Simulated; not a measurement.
Species: Am XLI. Configuration: [Kr] 4d10 4f9.

Calculated with a radial shooting solver on a logarithmic mesh with Libxc functionals: scalar-relativistic Kohn-Sham, exchange-only LDA, spin-polarised, spherical densities, point nucleus; open shells are filled with parallel spins first (spin-orbit coupling, left out, can overturn this in heavy ions).

Energy parts (hartree):
part                   energy
total             -29468.0370
kinetic            35370.3051
electron-nucleus  -72036.7729
Hartree             7615.1346
exchange            -416.7038

Orbitals (lengths in bohr, moments of r in powers of bohr; r(max) is where P^2 peaks; r(90%) holds 90 % of the orbital's charge):
orbital	occ.	eigenvalue (hartree)	r(90%)	r(max)	<r^2>	<r^4>
1s down	1	-4670.990	0.0242	0.007646	0.0002383	1.642e-07
1s up	1	-4670.990	0.0242	0.007646	0.0002383	1.642e-07
2s up	1	-929.4882	0.0853	0.04590	0.003545	0.00002212
2s down	1	-929.4706	0.0853	0.04590	0.003545	0.00002212
2p up	3	-772.7368	0.0840	0.03962	0.003230	0.00002087
2p down	3	-772.7206	0.0840	0.03962	0.003230	0.00002086
3s up	1	-277.8386	0.206	0.1301	0.02261	0.0007703
3s down	1	-277.5515	0.206	0.1300	0.02259	0.0007685
3p up	3	-234.6114	0.217	0.1337	0.02453	0.0009379
3p down	3	-234.3066	0.217	0.1336	0.02449	0.0009354
3d up	5	-199.3278	0.204	0.1093	0.02042	0.0007213
3d down	5	-199.0849	0.204	0.1092	0.02038	0.0007183
4s up	1	-109.4104	0.421	0.2852	0.09858	0.01370
4s down	1	-109.0033	0.422	0.2853	0.09875	0.01375
4p up	3	-94.72651	0.454	0.3046	0.1135	0.01838
4p down	3	-94.34831	0.455	0.3047	0.1137	0.01847
4d up	5	-81.03865	0.471	0.3039	0.1183	0.02077
4d down	5	-80.66556	0.471	0.3042	0.1186	0.02091
4f up	7	-67.44267	0.456	0.2555	0.1049	0.01783
4f down	2	-67.01361	0.458	0.2559	0.1055	0.01805

The highest occupied level is 4f down at -1823.5 eV. For comparison, the ionisation energy in NIST's Atomic Spectra Database is 1820 eV (theoretical). In exact Kohn-Sham theory the highest level is minus the ionisation energy; the functional's error, spin-orbit coupling or QED terms that a run lacks, the filling of open shells and the uncertainty of a tabulated value can all part the two. Summed over all electrons, <r^2> = 3.432 bohr^2, which gives a Langevin (diamagnetic) susceptibility term of -2.72 x 10^-6 cm^3/mol.

The run behind this took 0.23 s of wall time on one thread (processor not recorded).
